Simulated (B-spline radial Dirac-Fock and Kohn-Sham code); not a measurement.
## The free darmstadtium atom: differential elastic cross section for positrons at 5.17 keV

These are calculated numbers from a radial finite-basis atomic code; the model is relativistic (Dirac) partial waves in the static field of the Dirac-Fock atom, without polarisation or absorption potentials.

Input of the calculation (task.json; shells as n, l, electrons):

```json
{"items": [{
  "Z": 110,
  "q": 0,
  "cfg": [[1, 0, 2], [2, 0, 2], [2, 1, 6], [3, 0, 2], [3, 1, 6], [3, 2, 10], [4, 0, 2], [4, 1, 6], [4, 2, 10], [4, 3, 14], [5, 0, 2], [5, 1, 6], [5, 2, 10], [5, 3, 14], [6, 0, 2], [6, 1, 6], [6, 2, 9], [7, 0, 1]],
  "A": 282,
  "rrms": 6.0522,
  "do": "elastic",
  "energies": [[5170.0, 1]],
  "theta": [0, 1, 2, 3, 5, 7, 10, 15, 20, 25, 30, 40, 50, 60, 70, 80, 90, 100, 110, 120, 130, 140, 150, 160, 170, 180]
}]}
```

Launch: `python xray2_run.py task.json out`

| θ (°) | dσ/dΩ (a₀²/sr) |
| --- | --- |
| 0 | 259 |
| 1 | 234 |
| 2 | 176 |
| 3 | 117 |
| 5 | 45.5 |
| 7 | 18.8 |
| 10 | 6.69 |
| 15 | 2.12 |
| 20 | 0.953 |
| 25 | 0.513 |
| 30 | 0.308 |
| 40 | 0.135 |
| 50 | 0.0706 |
| 60 | 0.0414 |
| 70 | 0.0266 |
| 80 | 0.0183 |
| 90 | 0.0134 |
| 100 | 0.0103 |
| 110 | 0.00823 |
| 120 | 0.00685 |
| 130 | 0.00589 |
| 140 | 0.00523 |
| 150 | 0.00477 |
| 160 | 0.00448 |
| 170 | 0.00431 |
| 180 | 0.00426 |

The total elastic cross section is 5.11 a₀², the first transport cross section 0.238 a₀² and the second, weighted with (3/2) sin²θ, 0.479 a₀². The mean deflection is ⟨1 − cos θ⟩ = 0.0465, and 0.92 % of the collisions scatter beyond 90°.

Phase shifts modulo π (rad) for κ = −1 to −5: 0.738, -1.208, -0.323, 0.336, 0.836.
